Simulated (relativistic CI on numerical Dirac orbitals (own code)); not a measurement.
Radial Dirac CI calculation of U II.

Command:

```sh
python run_levels.py task.json out
```

Input:

```
atom U  Z=92  charge=1  electrons=91
nucleus A=238  rms_radius_fm=5.8571
hamiltonian dirac-coulomb  breit=on  qed=on  c_scale=1
orbitals kli  potential=per-configuration
slater_scale 1
correlation none
mixing on
grid step=0.0125 r_max=161.8
scf mixing=0.4 start=green max_iterations=150 tolerance=2e-08 node_fill=0.05
configurations
  [Rn] 5f3 7s2
  [Rn] 5f2 6d 7s2
end
```

Output:

```
SCF 1: [Rn] 5f3 7s2
 iter      energy (Ha)   residual   last orbital (Ha)
    1    -28025.182043   2.19e+00     -0.51926
    2    -28049.133468   9.12e-01     -0.41539
    3    -28051.432443   4.36e-01     -0.47867
    4    -28051.961015   1.02e-01     -0.54421
    5    -28051.966647   1.43e-01     -0.57218
    6    -28051.978388   7.17e-02     -0.42447
    7    -28051.977317   1.50e-01     -0.35532
    8    -28051.976709   1.55e-01     -0.35198
    9    -28051.976960   1.49e-01     -0.35767
   10    -28051.978288   1.39e-01     -0.36387
   11    -28051.978750   1.33e-01     -0.36914
   12    -28051.978838   1.38e-01     -0.36240
   13    -28051.978855   1.54e-01     -0.33879
   14    -28051.978656   4.86e-02     -0.50186
   15    -28051.978527   2.38e-03     -0.58532
   16    -28051.978552   4.92e-04     -0.58541
   17    -28051.978554   8.88e-05     -0.58553
   18    -28051.978558   5.29e-06     -0.58552
   19    -28051.978559   2.18e-06     -0.58552
   20    -28051.978559   3.80e-07     -0.58552
   21    -28051.978559   6.57e-08     -0.58552
   22    -28051.978559   1.47e-08     -0.58552
SCF 2: [Rn] 5f2 6d 7s2
 iter      energy (Ha)   residual   last orbital (Ha)
    1    -28026.622374   2.17e+00     -0.51926
    2    -28049.005459   9.23e-01     -0.42674
    3    -28051.525056   3.82e-01     -0.46306
    4    -28051.925274   6.31e-02     -0.50703
    5    -28051.928426   4.79e-02     -0.50826
    6    -28051.932860   2.32e-03     -0.51240
    7    -28051.932907   1.73e-03     -0.51262
    8    -28051.933077   1.35e-04     -0.51352
    9    -28051.933070   1.24e-05     -0.51359
   10    -28051.933070   6.38e-06     -0.51359
   11    -28051.933070   3.97e-07     -0.51360
   12    -28051.933070   1.80e-07     -0.51360
   13    -28051.933070   3.87e-08     -0.51360
   14    -28051.933070   2.67e-08     -0.51360
   15    -28051.933070   1.04e-08     -0.51360
orbital energies (Ha): 5d3/2 -4.2436  5d5/2 -3.9530  6s -2.2186  6p1/2 -1.5705  6p3/2 -1.2445  7s -0.5855  5f5/2 -0.6047  5f7/2 -0.5747
configuration averages (Ha): Dirac-Coulomb, Breit, QED
  5f3                         -28051.978559   37.565164   26.433441
  5f2 6d                      -28051.933070   37.568688   26.434261
levels: no., configuration, term, J, E (cm-1), weight
   1 5f3                    4I*  9/2              0.0  0.89
   2 5f3                    4I*  11/2          4013.1  0.97
   3 5f3                    4I*  13/2          7845.7  0.97
   4 5f3                    4F*  3/2          11041.1  0.77
   5 5f3                    4I*  15/2         11462.5  0.91
   6 5f3                    2H*  9/2          12077.8  0.50
   7 5f2 6d                 4K   11/2         12585.7  0.70
   8 5f3                    4F*  5/2          13595.8  0.91
   9 5f3                    4S*  3/2          14727.1  0.75
  10 5f3                    4F*  7/2          14906.7  0.61
  11 5f2 6d                 4I   9/2          15079.4  0.61
  12 5f2 6d                 4G   5/2          16138.9  0.70
  13 5f3                    4G*  5/2          16789.8  0.94
  14 5f2 6d                 2H   9/2          17639.0  0.60
lowest total energy -27988.095549 Ha
end: converged
```

With so few configurations and no correlation, terms lie too far apart (by 10 to 50 % or more near neutrality), their order can be wrong, and levels of other configurations are missing. Terms and fine structure of an open d or f shell near neutrality can be off by tens of per cent either way. Levels that differ in their count of f electrons can be misplaced by tens of thousands of cm⁻¹.
